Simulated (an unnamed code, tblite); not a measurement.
Forces on trans-Ni(OH)2(en)2 (C₄H₁₈N₄NiO₂) at its PBE-D4/def2-SVP geometry. Total charge 0; triplet.

The xTB rows come from tblite. Single mean-field runs in def2-TZVP are fitted with def2-universal-jkfit.

GFN1-xTB (tblite), largest force 1.42 eV/Å:

```xyz
29
positions Å, forces eV/Å
C     2.406   -1.066   -1.335    0.588   -0.104   -0.031
C     1.870   -2.249   -0.523    0.215   -0.502   -0.342
C    -2.279    1.297    1.398   -0.255    0.408    0.428
C    -1.902    2.242    0.255   -0.513    0.278   -0.130
N     1.332   -0.119   -1.609   -0.478    0.333   -0.399
N     1.096   -1.758    0.614   -0.168    0.238    0.658
N    -1.879   -0.068    1.064   -0.018   -0.671   -0.260
N    -0.515    2.023   -0.140    0.688    0.155   -0.050
Ni   -0.013   -0.031    0.028    0.047    0.108   -0.099
O    -1.249   -0.792   -1.423    0.113   -1.048    0.247
O     1.241    0.772    1.441   -0.632   -0.161    0.864
H    -1.241   -1.766   -1.342   -0.193    0.781   -0.309
H     0.790    0.716    2.307    0.608    0.187   -0.581
H     0.494   -0.513   -2.105    1.387    0.186   -0.025
H     1.668    0.728   -2.080   -0.149   -0.696    0.131
H     2.912   -1.462   -2.249   -0.398    0.287    0.274
H     3.181   -0.542   -0.734   -0.375   -0.156   -0.267
H     1.202   -2.864   -1.167    0.220    0.303    0.340
H     2.732   -2.900   -0.239   -0.430    0.349    0.115
H     1.591   -1.026    1.191    0.031   -1.306   -0.556
H     0.750   -2.517    1.210    0.452    0.412   -0.339
H    -2.199   -0.391    0.111   -0.362    0.536    1.264
H    -2.149   -0.743    1.786   -0.064    0.493   -0.493
H    -3.370    1.412    1.606    0.455   -0.291   -0.169
H    -1.742    1.606    2.323   -0.184   -0.219   -0.416
H    -2.548    2.019   -0.622    0.345    0.085    0.332
H    -2.128    3.289    0.570    0.340   -0.421   -0.151
H     0.197    2.123    0.626   -1.046    0.607   -0.703
H    -0.249    2.580   -0.959   -0.224   -0.172    0.667
```

GFN2-xTB (tblite), largest force 1.13 eV/Å:

```
C 0.348 0.201 -0.065
C -0.026 -0.390 -0.029
C -0.132 0.020 0.368
C -0.175 0.204 -0.307
N 0.180 0.089 -0.351
N 0.077 -0.276 0.211
N -0.262 -0.155 0.185
N 0.027 0.393 -0.092
Ni 0.019 0.044 -0.041
O -0.348 -1.031 -0.287
O -0.040 0.128 1.117
H -0.044 0.706 -0.127
H 0.384 0.087 -0.601
H 0.609 0.087 0.143
H -0.122 -0.491 0.195
H -0.298 0.184 0.223
H -0.394 -0.200 -0.234
H 0.259 0.292 0.282
H -0.322 0.275 0.050
H -0.019 -0.472 -0.423
H 0.261 0.278 -0.275
H -0.020 0.382 0.506
H 0.011 0.355 -0.307
H 0.361 -0.186 -0.132
H -0.198 -0.150 -0.413
H 0.329 0.048 0.373
H 0.235 -0.331 -0.088
H -0.517 0.127 -0.339
H -0.183 -0.221 0.459
```

PBE-D4/def2-TZVP (unnamed code), largest force 0.45 eV/Å:

```
C 0.424 -0.120 -0.026
C 0.173 -0.335 -0.238
C -0.191 0.293 0.276
C -0.387 0.204 -0.052
N -0.077 0.182 -0.203
N 0.007 -0.034 0.262
N -0.122 -0.234 -0.016
N 0.219 0.149 -0.101
Ni -0.008 -0.019 0.017
O -0.105 -0.316 -0.120
O -0.001 0.069 0.347
H -0.061 0.199 -0.073
H 0.162 0.037 -0.144
H 0.285 0.074 0.050
H -0.071 -0.211 0.136
H -0.167 0.101 0.223
H -0.220 -0.115 -0.151
H 0.161 0.162 0.170
H -0.230 0.198 -0.049
H -0.062 -0.264 -0.135
H 0.058 0.173 -0.144
H -0.009 0.100 0.285
H 0.082 0.153 -0.155
H 0.291 -0.056 -0.082
H -0.129 -0.088 -0.238
H 0.190 0.046 0.215
H 0.093 -0.274 -0.064
H -0.222 0.074 -0.186
H -0.084 -0.151 0.196
```

Wall times with 29 atoms in the input: PBE-D4/def2-TZVP single point in the unnamed code, 4.7 s on one NVIDIA H100 GPU, with 2 threads of AMD EPYC 7R13. Each time covers all that its run computed. The hosts and some GPUs were shared, so the times are rough. The unnamed code was a development build.
